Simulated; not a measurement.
Reactions of CH6SeSi2 (`[SeH][SiH]1C[SiH2]1`).

Gas-phase electronic energies from the program, PBE0-D4/def2-TZVP geometries. CBS: MP2 limit from def2 TZ/QZ plus the TZ coupled-cluster correction, frozen cores. This one scheme is used for every species. DFT in def2-TZVPP. Elements past krypton have def2 core potentials. For Ge, Se, Sn, Zr outer-core shells are correlated without core-valence functions, which leaves a few kJ/mol of doubt a bond. Scalar relativity is left out up to krypton. Each species was taken in one conformer, which may not be the lowest. Close contacts that the SMILES don't draw, and that count in the energies: H···Si 1.64 Å in `OC[SiH]1C[SiH2]1`; Cl···Al 2.59 Å in `[OH][Al]([F])[CH2]Cl`; Se···Al 2.74 Å in `[OH][Al]([F])[CH2][SeH]`.

```tsv
reaction	ωB97X-V (eV)	PBE0-D4 (eV)	B2PLYP (eV)
`[SeH][SiH]1C[SiH2]1` + `BC` → `CB[SiH]1C[SiH2]1` + H₂Se	0.40	0.18	0.35
`[SeH][SiH]1C[SiH2]1` + CH₃OH → `OC[SiH]1C[SiH2]1` + H₂Se	1.16	1.10	1.13
`[SeH][SiH]1C[SiH2]1` + `C[O][GeH]([F])[Cl]` → `C[O][Ge]([F])([Cl])[SeH]` + `C1[SiH2][SiH2]1`	-0.01	0.02	-0.01
`[SeH][SiH]1C[SiH2]1` + `B[CH2][GeH3]` → `B[CH2][GeH2][SeH]` + `C1[SiH2][SiH2]1`	0.05	0.07	0.05
`[SeH][SiH]1C[SiH2]1` + `[SH][SnH3]` → `[SH][SnH2][SeH]` + `C1[SiH2][SiH2]1`	-0.16	-0.15	-0.19
`[SeH][SiH]1C[SiH2]1` + `BBCl` → `ClB[SiH]1C[SiH2]1` + `B[SeH]`	-0.39	-0.50	-0.47
`[SeH][SiH]1C[SiH2]1` + `[NH2][Zr]([OH])([F])[F]` → `N[SiH]1C[SiH2]1` + `[OH][Zr]([F])([F])[SeH]`	-0.14	-0.13	-0.18
`[SeH][SiH]1C[SiH2]1` + `C[SiH2]F` → `F[SiH2][SiH]1C[SiH2]1` + `C[SeH]`	1.16	1.13	1.18
`[SeH][SiH]1C[SiH2]1` + `[OH][Al]([F])[CH2]Cl` → `[OH][Al]([F])[CH2][SeH]` + `Cl[SiH]1C[SiH2]1`	-0.59	-0.58	-0.60
```

Question: Give the CCSD(T)/CBS values in the same order. (An estimate is asked.)

Answer: The calculation gave: 0.29, 1.14, 0.02, 0.07, -0.21, -0.48, -0.14, 1.21, -0.60 eV.

Largest T1 diagnostic: 0.017, for `[NH2][Zr]([OH])([F])[F]`.

Wall times of runs on species here (3 to 14 atoms): PBE0-D4/def2-TZVPP single point (25 runs), 0.56 to 7 s each on 2 to 4 threads, plus one NVIDIA H100 GPU for one of the runs; CCSD(T)/def2-TZVPP single point (25 runs), 1.4 s to 14 min each on 2 to 4 threads, plus one NVIDIA H100 GPU for 3 of the runs. They ran on various AMD EPYC, Arm Neoverse and Intel Xeon processors (where recorded). Some hosts and some GPUs were shared, so the times are rough. The program was a development build.
